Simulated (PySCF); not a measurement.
**TDDFT excited states: C5H14AlP**

Compound: C5H14AlP.
Atom-mapped SMILES: `[CH3:1][P+:2]([CH3:3])([AlH3-:4])[CH:5]1[CH2:6][CH2:7]1` (hydrogens: H8, H9, H10 on C1; H11, H12, H13 on C3; H14, H15, H16 on Al4; H17 on C5; H18, H19 on C6; H20, H21 on C7)

Geometry (PBE0-D3(BJ)/def2-SVP, Å), atoms numbered from 1 in this order:
```
atom  x, y, z in Å
C1    -0.7775   -1.7870   -0.9579
P2    -0.5591   -0.2322   -0.0279
C3    -1.7317   -0.3610    1.3646
Al4   -0.9322    1.7663   -1.4095
C5     1.0730   -0.3847    0.7371
C6     1.7767    0.8631    1.2079
C7     2.2788    0.1436    0.0019
H8    -0.6398   -2.6664   -0.3105
H9    -0.0424   -1.8161   -1.7751
H10   -1.7853   -1.8081   -1.3974
H11   -1.5869    0.5024    2.0294
H12   -2.7599   -0.3301    0.9755
H13   -1.5811   -1.2909    1.9336
H14    0.2197    1.5827   -2.5188
H15   -2.4437    1.4229   -1.8458
H16   -0.7252    2.9269   -0.3131
H17    1.2113   -1.2930    1.3363
H18    1.2719    1.8223    1.0561
H19    2.3453    0.7885    2.1381
H20    3.2019   -0.4360    0.0818
H21    2.1154    0.6099   -0.9746
```

Theory: TDDFT PBE0/def2-SVPD, vertical, gas phase, core orbitals frozen in the response in PySCF 2.14.0, density-fitted response routines.

```tsv
state	E (eV)	E (hartree)	f	|μ| (D)	symmetry	main configurations (H = HOMO, L = LUMO)
S1	6.73	0.2474	0.0013	0.23	–	H-1→L (54%), H-1→L+3 (20%)
S2	6.74	0.2475	0.0090	0.59	A″	H→L (40%), H-1→L+1 (20%), H→L+2 (16%)
S3	6.80	0.2500	0.0002	0.08	–	H→L+3 (53%), H→L+2 (26%)
S4	6.90	0.2537	0.0075	0.53	A′	H-2→L (46%), H-2→L+2 (15%), H-1→L+3 (8%)
S5	6.91	0.2539	0.013	0.71	A″	H-1→L+1 (47%), H-1→L+2 (16%), H-2→L+1 (13%)
S6	7.01	0.2577	0.052	1.40	A″	H→L (35%), H→L+4 (16%), H-2→L+1 (14%)
S7	7.02	0.2578	0.067	1.58	A′	H→L+1 (33%), H-2→L (26%), H→L+2 (15%)
S8	7.05	0.2590	0.045	1.30	A′	H-1→L (24%), H-1→L+3 (18%), H-1→L+4 (18%)
S9	7.16	0.2631	0.027	1.00	A′	H-1→L+2 (36%), H→L+1 (14%), H-2→L (13%)
S10	7.22	0.2652	0.025	0.95	A″	H-2→L+1 (44%), H→L+3 (15%), H-2→L+2 (11%)
```

Triplets, Tamm–Dancoff:

```json
{"state": "T1", "E (eV)": "6.16", "λ (nm)": "201.2", "main configurations (H = HOMO, L = LUMO)": "H-2→L+2 (41%), H-2→L+1 (15%), H-2→L+5 (10%)"}
{"state": "T2", "E (eV)": "6.26", "λ (nm)": "198.1", "main configurations (H = HOMO, L = LUMO)": "H-2→L+1 (52%), H-2→L+2 (17%), H→L+3 (11%)"}
{"state": "T3", "E (eV)": "6.32", "λ (nm)": "196.3", "main configurations (H = HOMO, L = LUMO)": "H-1→L+2 (32%), H→L+1 (20%), H-1→L (13%)"}
{"state": "T4", "E (eV)": "6.38", "λ (nm)": "194.3", "main configurations (H = HOMO, L = LUMO)": "H→L+3 (54%), H→L (20%)"}
```

The lowest singlet lies at 6.73 eV (184 nm, vacuum ultraviolet) and is very weak; its leading configuration is HOMO-1→LUMO (54%). The most intense listed level is S7 at 7.02 eV (177 nm, f = 0.067), 0.28 eV above S1. S1/S2, S4/S5 and S6/S7 lie within about 0.01 eV of each other in each set. Löwdin shares by element: HOMO hydrogen 55% or more, aluminium 37%; LUMO carbon 28% or more, aluminium 10%, hydrogen 9% or more (atoms not listed hold the other 53%). The listed states span 0.48 eV. The oscillator strengths of these states sum to 0.247; summed over the whole spectrum of an exact calculation they would give the number of electrons, 72 (Thomas–Reiche–Kuhn). Weighted by f, the mean energy of these states is 7.04 eV. The vertical ionisation energy (ΔSCF) is 9.36 eV, 2.14 eV above S10. Symmetry labels in Cs follow from the direction of the transition dipole and are given only for states with f of 0.002 or more. Only the lowest 10 singlets were computed, as vertical energies without vibronic structure.

Hardware: one thread, Arm Neoverse V2 (aarch64), on a shared host.

One conformer stands for the species.


